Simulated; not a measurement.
The numbers below are computed, except where a source is named.
Q: The berkelium ion Bk27+, configuration [Xe] 4f14 5d2. Level of theory: scalar-relativistic Kohn-Sham, PBEsol, spin-polarised, spherical densities, finite nucleus; open shells are filled with parallel spins first (spin-orbit coupling, left out, can overturn this in heavy ions); Fermi nuclear charge, rms radius 5.82 fm (estimated from 0.836 A^(1/3) + 0.57 fm) (a radial shooting solver on a logarithmic mesh with Libxc functionals). Some entries of the table are withheld. Estimate them.

orbital  occ.  eigenvalue (hartree)  <r> (bohr)  r(max) (bohr)
1s up       1             -4878.387     0.01260       0.007363
1s down     1             -4878.386     0.01260       0.007363
2s up       1             -952.9120     0.05285        0.04445
2s down     1             -952.8875     0.05285        0.04445
2p up       3             -781.6014     0.04999        0.03857
2p down     3             -781.5798     0.04999        0.03857
3s up       1             -264.1917      0.1364         0.1262
3s down     1             -264.1798      0.1364         0.1262
3p up       3             -217.1848      0.1418         0.1303
3p down     3             -217.1721      0.1418         0.1303
3d up       5             -179.6545      0.1293         0.1067
3d down     5             -179.6352      0.1293         0.1067
4s up       1             -88.12233      0.2926         0.2796
4s down     1             -88.09962      0.2926         0.2796
4p up       3             -72.69106      0.3167         0.3010
4p down     3             -72.66899      0.3167         0.3010
4d up       5             -58.34138      0.3263         0.3029
4d down     5             -58.31493      0.3262         0.3030
4f up       7                   (1)      0.3150         0.2590
4f down     7                   (2)      0.3148         0.2590
5s up       1             -38.26441      0.5737         0.5611
5s down     1             -38.14619      0.5728         0.5603
5p up       3             -32.87100      0.6292         0.6164
5p down     3             -32.73498      0.6286         0.6155
5d up       2             -27.39250      0.6828         0.6662
5d down     0             -27.25003      0.6826         0.6654

A: 
(1) 4f up eigenvalue (hartree): -43.63287
(2) 4f down eigenvalue (hartree): -43.60519

Cost: the calculation behind this took 0.29 s on one thread (processor not recorded).
